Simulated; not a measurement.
`CS[SiH2]BO` + CH₃OH → `CO[SiH2]SC` + `BO`  (cleavage of the Si–B bond)

Calculated with an electronic-structure code (gas phase, PBE0-D4/def2-TZVP geometries, no zero-point term in ΔE). CBS: MP2 limit from def2 TZ/QZ plus the TZ coupled-cluster correction, frozen cores. This one scheme is used for every species. DFT in def2-TZVPP. B3LYP here is the variant with VWN-RPA as its local correlation; programs differ in this. Each species was taken in one conformer, which may not be the lowest.

```
             level  ΔE (kcal/mol)  difference from CCSD(T)/CBS
            PBE-D4          -26.0                          4.7
           PBE0-D4          -27.5                          3.2
          B3LYP-D4          -31.2                         -0.5
           ωB97X-V          -30.6                          0.1
           ωB97M-V          -31.5                         -0.8
            B2PLYP          -31.9                         -1.2
               PBE          -25.6                          5.1
            r2SCAN          -29.9                          0.8
              PBE0          -27.2                          3.5
             B3LYP          -30.6                          0.1
     HF/def2-TZVPP          -35.2                         -4.5
    MP2/def2-TZVPP          -32.9                         -2.2
SCS-MP2/def2-TZVPP          -33.1                         -2.4
   CCSD/def2-TZVPP          -31.2                         -0.5
      HF/CBS(def2)          -35.6                         -4.9
    CCSD/CBS(def2)          -31.2                         -0.5
       CCSD(T)/CBS          -30.7                            0
```

Largest T1 diagnostic among the species: 0.014.

From PBE to PBE0 (25 % exact exchange), in def2-TZVPP and without D4, ΔE moves by −1.6 kcal/mol. In def2-TZVPP, CCSD(T) changes the Hartree–Fock value by +4.5 kcal/mol (the triples alone add +0.5 kcal/mol) and MP2 changes it by +2.4 kcal/mol.

CCSD(T)/CBS has its own doubt, a few kJ/mol and more with outer-core shells, so smaller differences from it don't rank the levels.

Wall times of runs on species here (5 to 13 atoms): PBE-D4/def2-TZVPP single point (4 runs), 0.75 to 10 s each on 2 to 4 threads, plus one NVIDIA H100 GPU for one of the runs; PBE0-D4/def2-TZVP vibrational analysis (3 runs), 13 s to 2.5 min each on 2 threads, plus one NVIDIA H100 GPU for one of the runs. They ran on AMD EPYC 7R13 or Arm Neoverse V1 (where recorded). Some hosts and some GPUs were shared, and the program was a development build.
